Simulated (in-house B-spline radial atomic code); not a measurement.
Response and correlation along the 112-electron series, closed shell [Rn] 5f14 6d10 7s2; the second-order energy is extrapolated in partial waves. Computed with a B-spline radial code for spherical atoms: relativistic RPA and second-order many-body perturbation theory on Dirac-Hartree-Fock.

For ions that NIST doesn't list, the configuration is carried over from the isoelectronic series.

| ion | Z | dipole polarisability (bohr³) | quadrupole polarisability (bohr⁵) | ratio of RPA to uncoupled dipole | second order correlation energy (Eh) | C6 of two such ions (Eh bohr⁶) |
| --- | --- | --- | --- | --- | --- | --- |
| Cn | 112 | 30.549 | 159.41 | 0.86701 | -8.7739 | 351.73 |
| Fl2+ | 114 | ? | ? | ? | ? | ? |
| Mc3+ | 115 | 10.123 | 23.315 | 0.79513 | -8.8791 | 81.6 |
| Lv4+ | 116 | ? | ? | ? | ? | ? |
| Ts5+ | 117 | 6.375 | 10.956 | 0.77988 | -8.964 | 43.312 |
| Og6+ | 118 | 5.2503 | 8.0203 | 0.77457 | -9.0093 | 33.109 |

Question: Fill in the row of Fl2+.

Answer: dipole polarisability (bohr³): 13.498; quadrupole polarisability (bohr⁵): 37.731; ratio of RPA to uncoupled dipole: 0.80741; second order correlation energy (Eh): -8.8401; C6 of two such ions (Eh bohr⁶): 120.36.

Question: Fill in the row of Lv4+.

Answer: dipole polarisability (bohr³): 7.9156; quadrupole polarisability (bohr⁵): 15.564; ratio of RPA to uncoupled dipole: 0.78649; second order correlation energy (Eh): -8.9205; C6 of two such ions (Eh bohr⁶): 58.328.

Question: How fast does the dipole polarisability fall along the series?

Answer: From 30.55 to 5.25 bohr³; a fit of its logarithm against log Z from Z = 112 to 118 has slope -33.31.

Run times: 6 timed runs behind this needed 22 to 58 s of wall time each (median 33 s), on one thread (processor not recorded).
